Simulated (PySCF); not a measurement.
**Radial density of At (astatine, neutral)**

UHF, [Xe] 4f14 5d10 6s1 6p6, 2S determinant (an excited configuration). Computed with PySCF 2.14 in aug-cc-pVTZ-PP with ECP60MDF (6s5p4d2f, 55 functions), with scalar relativity through the core potential. This is the valence pseudo-density: the core potential removes the inner electrons and smooths the orbitals near the nucleus.

```
r (bohr)  4πr²ρ (e/bohr)  4πr²(ρα − ρβ)
 0.00549       1.180e-05         0.0000
 0.00924       3.018e-05         0.0000
  0.0155       6.630e-05         0.0000
  0.0261       0.0001134         0.0000
  0.0439       0.0001714         0.0000
  0.0739       0.0003458         0.0000
   0.124        0.002269         0.0000
   0.209         0.02869         0.0005
   0.352          0.7394         0.0197
   0.592           13.15         0.2222
   0.995           21.30        -0.0464
    1.67           6.176         0.9425
    2.82           2.510         0.2067
    4.74          0.2808        -0.0675
    7.97        0.003746        -0.0022
```

Energies and moments cover only the electrons outside the core potential. Spin-orbit coupling, which splits the p, d and f shells strongly at this Z, is absent.

Q: Where is the radial spin density 4πr²(ρα − ρβ) most negative, and why is it negative at all?

A: Around r = 4.74 bohr, down to -0.0675 e/bohr: exchange with the open shell polarises the paired shells in an unrestricted calculation.
